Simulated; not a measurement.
Results of a calculation; reference values are marked as such.
Cu, configuration [Ar] 3d10 4s1. Level of theory: scalar-relativistic Kohn-Sham, exchange-only PBE, spin-unpolarised, spherical densities, finite nucleus; Fermi nuclear charge, rms radius 3.8823 fm (a radial shooting solver on a logarithmic mesh with Libxc functionals).

Normalised radial functions P(r) = r R(r), r in bohr:

r	2s	2p	3p
0.002615	0.2460	0.0056	0.0021
0.003459	0.3153	0.0093	0.0035
0.004541	0.3981	0.0155	0.0058
0.006008	0.5006	0.0260	0.0098
0.007886	0.6162	0.0430	0.0162
0.01043	0.7479	0.0715	0.0269
0.01381	0.8821	0.1179	0.0443
0.01812	0.9964	0.1891	0.0711
0.02398	1.0660	0.3020	0.1133
0.03147	1.0433	0.4649	0.1738
0.04164	0.8714	0.7018	0.2608
0.0551	0.4971	1.0152	0.3733
0.07232	-0.0777	1.3787	0.4970
0.09569	-0.8305	1.7619	0.6103
0.1256	-1.5639	2.0506	0.6555
0.1662	-2.0781	2.1393	0.5636
0.2199	-2.1302	1.9267	0.2714
0.2886	-1.7134	1.4559	-0.1959
0.3819	-1.0360	0.8649	-0.7443
0.5012	-0.4607	0.3928	-1.1414
0.6632	-0.1329	0.1203	-1.2341
0.8775	-0.0228	0.0229	-1.0059
1.152	-0.0022	0.0026	-0.6411
1.524	-0.0001	0.0001	-0.3074
2	0.0000	0.0000	-0.1113
2.647	0.0000	0.0000	-0.0267
3.502	0.0000	0.0000	-0.0039
4.597	0.0000	0.0000	-0.0003
6.082	0.0000	0.0000	0.0000
7.983	0.0000	0.0000	0.0000
10.56	0.0000	0.0000	0.0000

2s: eigenvalue -1061.8 eV, 1 radial node at r = 0.0700 bohr, <r> = 0.235 bohr, 90 % of the charge inside 0.364 bohr. 2p: eigenvalue -916.46 eV, 0 radial nodes, <r> = 0.206 bohr, 90 % of the charge inside 0.338 bohr. 3p: eigenvalue -71.279 eV, 1 radial node at r = 0.260 bohr, <r> = 0.749 bohr, 90 % of the charge inside 1.16 bohr.

Time and hardware: the calculation behind this took 0.14 s of wall time on one thread (processor not recorded).
